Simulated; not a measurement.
Isoelectronic series with 91 electrons, each ion in its NIST ground configuration. Calculated with a radial shooting solver on a logarithmic mesh with Libxc functionals: non-relativistic Kohn-Sham, PBE, spin-polarised, spherical densities, point nucleus; open shells are filled with parallel spins first (spin-orbit coupling, left out, can overturn this in heavy ions). Total energies (hartree) and orbital eigenvalues (eV) (* marks an orbital that is empty in some or all of the ions):

| ion | configuration | E (hartree) | 6d down* | 6d up* | 5f down* | 6p down | 6p up |
|---|---|---|---|---|---|---|---|
| Cf7+ | [Rn] 5f5 | -29809.1764 | -76.3412 | -77.3528 | -113.3354 | -107.2062 | -108.9028 |
| Fm9+ | [Rn] 5f5 | -31263.6664 | -109.1812 | -110.2617 | -162.7547 | -144.7743 | -146.4754 |
| No11+ | [Rn] 5f5 | -32755.1417 | -145.8649 | -147.0139 | -217.7260 | -186.0778 | -187.7945 |
| Rf13+ | [Rn] 5f5 | -34283.5441 | -186.2277 | -187.4451 | -277.9992 | -230.9782 | -232.7187 |
| Sg15+ | [Rn] 5f5 | -35848.8280 | -230.1530 | -231.4388 | -343.4001 | -279.3765 | -281.1471 |
| Hs17+ | [Rn] 5f5 | -37450.9566 | -277.5542 | -278.9083 | -413.8013 | -331.1989 | -333.0044 |
| Ds19+ | [Rn] 5f5 | -39089.8994 | -328.3644 | -329.7868 | -489.1058 | -386.3882 | -388.2324 |

Cost: 7 timed runs behind this took 0.19 to 0.21 s of wall time each (median 0.2 s), on one thread (processor not recorded).
